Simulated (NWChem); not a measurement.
|  | SMILES | formula | geometry optimised at |
|---|---|---|---|
| A | O1C(C)=CC1 | C4H6O | PBE0/def2-SVP |
| B | C1=NCCO1 | C3H5NO | PBE0/def2-SVP |
| C | CB(P)O | CH6BOP | PBE0/def2-SVP |
| D | [OH][Ca][F] | CaHOF | PBE-D3(BJ)/def2-SVP |

Question: Rank by dipole moment, lowest first, as NWChem gives it at PBE0/aug-pcseg-1. Flexible species stand in one conformer each, which need not be the lowest.

Answer: A (1.10 D), B (1.76 D), C (2.41 D), D (3.76 D)
